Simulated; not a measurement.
A set of 12 reactions (group exchange), with CCSD(T)/CBS values in kJ/mol:

```
                                                                                      reaction      ΔE
                        `FC[NH][AlH2]` + `C[SiH2]B[SiH3]` → `C[SiH2][B]([AlH2])[SiH3]` + `NCF`    92.4
                                 `F/C=C/[S][AlH2]` + `CC[SiH3]` → `CC[SiH2][AlH2]` + `F/C=C\S`   108.1
                                         `NB[SiH2]Cl` + `COC(=N)O` → `CO[SiH2]Cl` + `N=C(O)BN`  -155.6
                     `F[SiH2][CH2][GeH3]` + `C=C(C)C#CC` → `C[SiH2][CH2][GeH3]` + `C=C(F)C#CC`   187.9
                          `[OH][Al]([OH])[F]` + `C=COCCCC` → `C[CH2][Al]([OH])[F]` + `C=COCCO`   182.6
                                     `C[Se]B(O)O` + `[CH3][GeH3]` → `[CH3][GeH2][Se]C` + `OBO`    -9.4
                                               `BO[SiH2]C#C` + `COCF` → `BO[SiH2]C` + `C#COCF`    61.8
`C[O][Hf]([OH])([SeH])[O]C` + `[CH3][SnH3]` → `[CH3][SnH2][CH3]` + `C[O][Hf]([OH])([OH])[SeH]`   -78.4
                                                             `SB(S)S` + `CC` → `CCB(S)S` + H₂S    57.2
                          `[SiH3][Se][GeH3]` + `N=C1OCO1` → `N=C1OC([SiH3])O1` + `[GeH3][SeH]`    89.7
                           `C=[N][AlH][SiH3]` + `CCC(O)S` → `C=[N][AlH][CH2]C` + `OC([SiH3])S`    27.4
                                       `CC([SiH3])(Cl)Cl` + `C#CS` → `[SiH3]C#CS` + `CC(Cl)Cl`   -52.3
```

Computed with an electronic-structure code on PBE0-D4/def2-TZVP structures; ΔE is electronic, products minus reactants. CCSD(T)/CBS adds triple-zeta CCSD(T) − MP2 to the extrapolated MP2 energy (def2 sets, frozen cores). This one scheme is used for every species. Double bonds are as drawn, so ΔE can hold a change between cis and trans. Functionals use def2-TZVPP. B3LYP here is the variant with VWN-RPA as its local correlation; programs differ in this. def2 core potentials past Kr. For Ge, Hf, Se, Sn outer-core shells are correlated without core-valence functions, which leaves a few kJ/mol of doubt a bond. Scalar relativity is left out up to krypton. One conformer a species, not always the lowest.

Question: Give the mean, mean absolute and largest difference (level minus CCSD(T)/CBS, kJ/mol) for: PBE-D4, r2SCAN-D4, PBE0-D4, B3LYP-D4, B2PLYP, PBE, r2SCAN, B3LYP, HF/def2-TZVPP, MP2/def2-TZVPP, SCS-MP2/def2-TZVPP, CCSD(T)/def2-TZVPP, MP2/CBS(def2), CCSD/CBS(def2). (Estimate.)

Answer: Computed: 
| level | mean | mean absolute | largest |
| --- | --- | --- | --- |
| PBE-D4 | -4.2 | 12.5 | -28.0 |
| r2SCAN-D4 | -0.8 | 7.5 | -17.0 |
| PBE0-D4 | -2.1 | 9.9 | 22.9 |
| B3LYP-D4 | -2.7 | 6.7 | 15.2 |
| B2PLYP | -0.8 | 5.0 | 11.8 |
| PBE | -4.5 | 13.6 | -27.0 |
| r2SCAN | -0.9 | 7.7 | -16.8 |
| B3LYP | -3.2 | 8.8 | 16.7 |
| HF/def2-TZVPP | 1.7 | 7.1 | 23.2 |
| MP2/def2-TZVPP | 2.6 | 4.5 | 13.5 |
| SCS-MP2/def2-TZVPP | 2.0 | 4.4 | 9.9 |
| CCSD(T)/def2-TZVPP | 0.4 | 3.0 | 9.4 |
| MP2/CBS(def2) | 2.1 | 6.7 | 14.8 |
| CCSD/CBS(def2) | -0.1 | 1.3 | -3.1 |

The largest T1 diagnostic in the set is 0.015, for `C=[N][AlH][SiH3]` (customary mark 0.02).

CCSD(T)/CBS is a level of theory with its own doubt, and the functionals carry their triple-zeta basis error, so these figures describe this set and don't rank the functionals.

Wall times of runs on species here (3 to 19 atoms): PBE-D4/def2-TZVPP single point (48 runs), 0.2 to 11 s each on 2 to 4 threads, plus one NVIDIA H100 GPU for 4 of the runs; PBE0-D4/def2-TZVPP single point (48 runs), 0.25 to 14 s each on 2 to 4 threads, plus one NVIDIA H100 GPU for 4 of the runs; B3LYP-D4/def2-TZVPP single point (48 runs), 0.25 to 19 s each on 2 to 4 threads, plus one NVIDIA H100 GPU for 4 of the runs; PBE0-D4/def2-TZVP relaxation (48 runs), 0.6 s to 3.9 min each on 2 to 4 threads, plus one NVIDIA H100 GPU for 6 of the runs; CCSD(T)/def2-TZVPP single point (48 runs), 0.3 s to 19 min each on 2 to 4 threads, plus one NVIDIA H100 GPU for 7 of the runs; PBE0-D4/def2-TZVP vibrational analysis (35 runs), 2.9 s to 7.1 min each on 2 to 4 threads, plus one NVIDIA H100 GPU for 2 of the runs. They ran on various AMD EPYC, Arm Neoverse and Intel Xeon processors (where recorded). Some hosts and some GPUs were shared, and the program was a development build.
